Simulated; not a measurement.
Reactions of `[CH3][SnH2][AlH][F]`.

Gas-phase electronic energies from the program, PBE0-D4/def2-TZVP geometries. CCSD(T)/CBS is the MP2 limit (def2-TZVPP, def2-QZVPP) plus CCSD(T) − MP2 in def2-TZVPP, frozen cores. This one scheme is used for every species. Functionals use def2-TZVPP. Elements past krypton have def2 core potentials. For Sn outer-core shells are correlated without core-valence functions, which leaves a few kJ/mol of doubt a bond. One conformer a species, not always the lowest.

| reaction | PBE0-D4 (kJ/mol) | r2SCAN-D4 (kJ/mol) | ωB97X-V (kJ/mol) |
| --- | --- | --- | --- |
| `[CH3][SnH2][AlH][F]` + `CC[SiH3]` → `C[CH]([SiH3])[AlH][F]` + `[CH3][SnH3]` | 40 | 35 | 34 |
| `[CH3][SnH2][AlH][F]` + `[SiH3]S` → `[F][AlH][S][SiH3]` + `[CH3][SnH3]` | -79 | -86 | -84 |
| `[CH3][SnH2][AlH][F]` + H–F → `[F][AlH][F]` + `[CH3][SnH3]` | -135 | -152 | -153 |
| `[CH3][SnH2][AlH][F]` + H₂ → `[CH3][SnH3]` + `[F][AlH2]` | 26 | 25 | 15 |
| `[CH3][SnH2][AlH][F]` + `C=N` → `C=[N][SnH2][CH3]` + `[F][AlH2]` | 55 | 47 | 43 |
| `[CH3][SnH2][AlH][F]` + `C=C(O)[SiH3]` → `C=C([SiH3])[O][AlH][F]` + `[CH3][SnH3]` | -87 | -99 | -100 |
| `[CH3][SnH2][AlH][F]` + H₂ → `[CH3][SnH2][AlH2]` + H–F | 163 | 178 | 171 |
| `[CH3][SnH2][AlH][F]` + `N=CO` → `[CH3][SnH2][O]C=N` + `[F][AlH2]` | 34 | 22 | 17 |
| `[CH3][SnH2][AlH][F]` + `CCO` → `CC[O][SnH2][CH3]` + `[F][AlH2]` | 32 | 20 | 14 |
| `[CH3][SnH2][AlH][F]` + CH₃SH → `C[S][SnH2][CH3]` + `[F][AlH2]` | -14 | -18 | -20 |

Give the CCSD(T)/CBS values in the same order. (Best estimate.)

Computed: 39, -81, -145, 25, 44, -95, 171, 17, 15, -22 kJ/mol.

Largest T1 diagnostic: 0.014, for `[CH3][SnH2][O]C=N`.

Wall times of runs on species here (2 to 15 atoms): PBE0-D4/def2-TZVPP single point (21 runs), 0.05 to 16 s each on 2 to 4 threads, plus one NVIDIA H100 GPU for one of the runs; CCSD(T)/def2-TZVPP single point (21 runs), 0.1 s to 9.4 min each on 2 to 4 threads, plus one NVIDIA H100 GPU for one of the runs. They ran on various AMD EPYC, Arm Neoverse and Intel Xeon processors (where recorded). Some hosts and some GPUs were shared with other jobs. The program was a development build.
